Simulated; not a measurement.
Lv XXIV, configuration [Hg] 5f(5/2: 5, 7/2: 6) 6p(1/2: 2, 3/2: 0) (not the ground configuration). Calculated with a radial shooting solver on a logarithmic mesh with Libxc functionals: Dirac Kohn-Sham, BLYP, spin-unpolarised, spherical densities, finite nucleus; Fermi nuclear charge, rms radius 6.12 fm (estimated from 0.836 A^(1/3) + 0.57 fm).

Normalised radial functions P(r) = r R(r) (large component), r in bohr:

r	5d5/2	6s1/2
0.0007593	0.0000	0.1768
0.0008699	0.0000	0.1871
0.001005	0.0001	0.1978
0.001151	0.0001	0.2076
0.001329	0.0001	0.2174
0.001523	0.0002	0.2257
0.001759	0.0003	0.2333
0.002015	0.0004	0.2387
0.002327	0.0006	0.2421
0.002666	0.0009	0.2425
0.003055	0.0013	0.2394
0.003528	0.0019	0.2317
0.004042	0.0027	0.2193
0.004668	0.0040	0.1998
0.005348	0.0058	0.1748
0.006176	0.0084	0.1404
0.007075	0.0121	0.1002
0.008171	0.0175	0.0493
0.009362	0.0248	-0.0060
0.01081	0.0355	-0.0705
0.01239	0.0495	-0.1347
0.01431	0.0696	-0.2020
0.01639	0.0952	-0.2597
0.01878	0.1286	-0.3053
0.02169	0.1742	-0.3324
0.02484	0.2285	-0.3301
0.02869	0.2983	-0.2906
0.03287	0.3754	-0.2143
0.03796	0.4656	-0.0935
0.04349	0.5529	0.0500
0.05023	0.6368	0.2139
0.05755	0.6933	0.3530
0.06646	0.7093	0.4482
0.07614	0.6630	0.4562
0.08724	0.5406	0.3633
0.1007	0.3196	0.1556
0.1154	0.0332	-0.1116
0.1333	-0.3183	-0.3992
0.1527	-0.6402	-0.5881
0.1764	-0.8910	-0.6125
0.2021	-0.9683	-0.4279
0.2334	-0.8244	-0.0431
0.2674	-0.4687	0.3926
0.3088	0.0839	0.7605
0.3538	0.6663	0.8684
0.4086	1.2058	0.6450
0.4681	1.5285	0.1545
0.5363	1.6132	-0.4639
0.6193	1.4612	-1.0491
0.7096	1.1654	-1.3734
0.8195	0.7986	-1.4050
0.9388	0.4874	-1.1878
1.084	0.2468	-0.8274
1.242	0.1099	-0.4939
1.435	0.0384	-0.2354
1.644	0.0115	-0.0960
1.898	0.0025	-0.0291
2.175	0.0004	-0.0072
2.511	0.0000	-0.0012
2.877	0.0000	-0.0002

5d5/2: eigenvalue -819.16 eV, 2 radial nodes at r = 0.117, 0.303 bohr, <r> = 0.549 bohr, 90 % of the charge inside 0.784 bohr. 6s1/2: eigenvalue -645.43 eV, 5 radial nodes at r = 0.00923, 0.0416, 0.109, 0.237, 0.485 bohr, <r> = 0.784 bohr, 90 % of the charge inside 1.08 bohr.

Timing: the run behind this took 0.16 s of wall time on one thread (processor not recorded).
